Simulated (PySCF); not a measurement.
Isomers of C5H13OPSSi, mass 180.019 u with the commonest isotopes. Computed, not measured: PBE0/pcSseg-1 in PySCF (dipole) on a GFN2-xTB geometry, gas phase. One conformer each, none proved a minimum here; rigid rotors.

Question: Order these by rotational constant B, largest first.
A. `[SiH3:1][CH2:2][P:3]1(=[S:4])[CH2:5][CH2:6][O:7][CH2:8][CH2:9]1` with Si1–C2–P3–S4 58°, C2–P3–C5–C6 163°, P3–C5–C6–O7 -64°, C5–C6–O7–C8 70°, C6–O7–C8–C9 -70°
B. `[CH3:1][CH2:2][P@:3](=[S:4])([CH2:5][SiH3:6])[C:7]([CH3:8])=[O:9]` with C1–C2–P3–S4 63°, C2–P3–C5–Si6 -155°, C2–P3–C7–C8 -51°
C. `[CH3:1][O:2][Si@H:3]1[CH2:4][CH2:5][P@@H:6](=[S:7])[CH2:8][CH2:9]1` with C1–O2–Si3–C4 179°, O2–Si3–C4–C5 70°, Si3–C4–C5–P6 58°, C4–C5–P6–S7 170°, C5–P6–C8–C9 61°
D. `[O:1]=[P:2]1([CH2:3][SiH3:4])[CH2:5][CH2:6][S:7][CH2:8][CH2:9]1` with O1–P2–C3–Si4 53°, O1–P2–C5–C6 60°, P2–C5–C6–S7 70°, C5–C6–S7–C8 -67°, C6–S7–C8–C9 67°

Answer: B (805.6 MHz), A (666.9 MHz), D (582.1 MHz), C (549.4 MHz).

Question: Order these by out-of-plane moment Σ m c² = (Ia + Ib − Ic)/2, largest first.
A. `[CH3:1][O:2][Si@H:3]1[CH2:4][CH2:5][P@@H:6](=[S:7])[CH2:8][CH2:9]1` with C1–O2–Si3–C4 179°, O2–Si3–C4–C5 70°, Si3–C4–C5–P6 58°, C4–C5–P6–S7 170°, C5–P6–C8–C9 61°
B. `[SiH3:1][CH2:2][P:3]1(=[S:4])[CH2:5][CH2:6][O:7][CH2:8][CH2:9]1` with Si1–C2–P3–S4 58°, C2–P3–C5–C6 163°, P3–C5–C6–O7 -64°, C5–C6–O7–C8 70°, C6–O7–C8–C9 -70°
C. `[CH3:1][CH2:2][P@:3](=[S:4])([CH2:5][SiH3:6])[C:7]([CH3:8])=[O:9]` with C1–C2–P3–S4 63°, C2–P3–C5–Si6 -155°, C2–P3–C7–C8 -51°
D. `[O:1]=[P:2]1([CH2:3][SiH3:4])[CH2:5][CH2:6][S:7][CH2:8][CH2:9]1` with O1–P2–C3–Si4 53°, O1–P2–C5–C6 60°, P2–C5–C6–S7 70°, C5–C6–S7–C8 -67°, C6–S7–C8–C9 67°

Answer: C (166.15 u·Å²), B (119.39 u·Å²), A (103.37 u·Å²), D (76.82 u·Å²).

Question: Order these by rotational constant A, largest first.
A. `[O:1]=[P:2]1([CH2:3][SiH3:4])[CH2:5][CH2:6][S:7][CH2:8][CH2:9]1` with O1–P2–C3–Si4 53°, O1–P2–C5–C6 60°, P2–C5–C6–S7 70°, C5–C6–S7–C8 -67°, C6–S7–C8–C9 67°
B. `[SiH3:1][CH2:2][P:3]1(=[S:4])[CH2:5][CH2:6][O:7][CH2:8][CH2:9]1` with Si1–C2–P3–S4 58°, C2–P3–C5–C6 163°, P3–C5–C6–O7 -64°, C5–C6–O7–C8 70°, C6–O7–C8–C9 -70°
C. `[CH3:1][O:2][Si@H:3]1[CH2:4][CH2:5][P@@H:6](=[S:7])[CH2:8][CH2:9]1` with C1–O2–Si3–C4 179°, O2–Si3–C4–C5 70°, Si3–C4–C5–P6 58°, C4–C5–P6–S7 170°, C5–P6–C8–C9 61°
D. `[CH3:1][CH2:2][P@:3](=[S:4])([CH2:5][SiH3:6])[C:7]([CH3:8])=[O:9]` with C1–C2–P3–S4 63°, C2–P3–C5–Si6 -155°, C2–P3–C7–C8 -51°

Answer: A (2232 MHz), C (1973 MHz), B (1647 MHz), D (1143 MHz).

| SMILES | point group | Ia (u·Å²) | Ib (u·Å²) | Ic (u·Å²) | κ | μa (D) | μb (D) | μc (D) |
| --- | --- | --- | --- | --- | --- | --- | --- | --- |
| CO[Si@H]1CC[P@@H](=S)CC1 | C1 | 256.09 | 919.94 | 969.28 | -0.96 | 5.54 | 0.31 | 1.50 |
| O=P1(C[SiH3])CCSCC1 | C1 | 226.38 | 868.27 | 941.02 | -0.95 | 0.80 | 0.05 | 2.82 |
| CC[P@](=S)(C[SiH3])C(C)=O | C1 | 442.12 | 627.33 | 737.15 | -0.48 | 2.24 | 0.93 | 4.17 |
| [SiH3]CP1(=S)CCOCC1 | C1 | 306.90 | 757.82 | 825.94 | -0.89 | 0.37 | 3.06 | 1.67 |

Time and hardware: 4 timed runs behind this (PBE0/pcSseg-1 NMR shielding; inputs of 22 atoms) took 45 s to 3.8 min of wall time each, on one thread of Arm Neoverse V1 (where recorded). Some hosts were shared with other jobs, which can slow a run.
